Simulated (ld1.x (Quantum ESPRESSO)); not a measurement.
## Scattering properties, PAW potential for tungsten

ld1.x (Quantum ESPRESSO) 7.5 input, shortened:

```
&input
   title='W', zed=74., rel=1, dft='PBESOL', iswitch=3,
   config='[Xe] 4f14 5d4 6s2 6p0'
 /
 &inputp
   pseudotype=3, lpaw=.true., tm=.true., lloc=-1, rcloc=1.65,
   nlcc=.true., new_core_ps=.true., rcore=0.80,
   which_augfun='PSQ', rmatch_augfun_nc=.true.
 /
6
5S  1  0   2.00   0.00  1.75  2.00  0.0
6S  2  0   2.00   0.00  1.75  2.00  0.0
5P  2  1   6.00   0.00  1.75  2.30  0.0
6P  3  1   0.00   0.00  1.75  2.30  0.0
5D  3  2   4.00   0.00  1.45  1.70  0.0
5D  3  2   0.00   0.05  1.45  1.70  0.0
 &test
   configts(1)='5s2 5p6 5d4 6s2 6p0'
 /
```

The phase is arctan(r·u′/u) with u = r·R(r), unwrapped; energies in Ry, scanned from -8 to 5 Ry. A pole is an energy at which the radial function vanishes at the test radius. The pseudo phase is shifted by a multiple of π to meet the all-electron one at the reference energy, and phase errors are pseudo minus all-electron; the curves can meet again beyond the range given. Levels narrower than the energy grid can be missing from the lists of poles.

```
channel  radius (bohr)  reference energy (Ry)  poles, all-electron  poles, pseudo  unbroken range about the reference energy with phases within 0.05 rad  phase error 1 Ry above the reference energy (rad)
      s           2.50                  -0.42          -5.77, 2.86    -5.77, 2.89                                                        the whole range                                             +0.001
      p           2.50                  -0.10          -3.04, 4.75    -3.04, 3.92                                                            -3.2 to 0.8                                             -0.070
      d           2.50                  -0.33                 0.46           0.46                                                        the whole range                                             -0.000
```

The ghost test of this file was not conclusive. Its overlap operator is not positive definite in a basis up to 400 Ry (lowest eigenvalue p -0.33), so the file is unfit for use: the generalised eigenproblem breaks down once the basis is large enough, and its test numbers describe a broken file.

Phases in the s channel:

```json
{"E (Ry)": "-8.00", "all-electron": "1.413", "pseudo": "1.413"}
{"E (Ry)": "-7.52", "all-electron": "1.406", "pseudo": "1.406"}
{"E (Ry)": "-7.04", "all-electron": "1.396", "pseudo": "1.396"}
{"E (Ry)": "-6.56", "all-electron": "1.382", "pseudo": "1.382"}
{"E (Ry)": "-6.08", "all-electron": "1.335", "pseudo": "1.336"}
{"E (Ry)": "-5.60", "all-electron": "-1.706", "pseudo": "-1.706"}
{"E (Ry)": "-5.12", "all-electron": "-1.752", "pseudo": "-1.752"}
{"E (Ry)": "-4.64", "all-electron": "-1.772", "pseudo": "-1.772"}
{"E (Ry)": "-4.16", "all-electron": "-1.790", "pseudo": "-1.790"}
{"E (Ry)": "-3.68", "all-electron": "-1.812", "pseudo": "-1.812"}
{"E (Ry)": "-3.20", "all-electron": "-1.838", "pseudo": "-1.838"}
{"E (Ry)": "-2.72", "all-electron": "-1.872", "pseudo": "-1.872"}
{"E (Ry)": "-2.24", "all-electron": "-1.920", "pseudo": "-1.920"}
{"E (Ry)": "-1.76", "all-electron": "-1.994", "pseudo": "-1.994"}
{"E (Ry)": "-1.28", "all-electron": "-2.122", "pseudo": "-2.122"}
{"E (Ry)": "-0.80", "all-electron": "-2.387", "pseudo": "-2.387"}
{"E (Ry)": "-0.32", "all-electron": "-3.026", "pseudo": "-3.026"}
{"E (Ry)": "0.16", "all-electron": "-3.883", "pseudo": "-3.882"}
{"E (Ry)": "0.64", "all-electron": "-4.300", "pseudo": "-4.299"}
{"E (Ry)": "1.12", "all-electron": "-4.482", "pseudo": "-4.481"}
{"E (Ry)": "1.60", "all-electron": "-4.580", "pseudo": "-4.579"}
{"E (Ry)": "2.08", "all-electron": "-4.643", "pseudo": "-4.642"}
{"E (Ry)": "2.56", "all-electron": "-4.689", "pseudo": "-4.687"}
{"E (Ry)": "3.04", "all-electron": "-4.725", "pseudo": "-4.723"}
{"E (Ry)": "3.52", "all-electron": "-4.757", "pseudo": "-4.754"}
{"E (Ry)": "4.00", "all-electron": "-4.787", "pseudo": "-4.782"}
{"E (Ry)": "4.48", "all-electron": "-4.817", "pseudo": "-4.811"}
{"E (Ry)": "4.96", "all-electron": "-4.851", "pseudo": "-4.843"}
```

The calculation behind this took 3.5 s of wall time on one thread (processor not recorded).
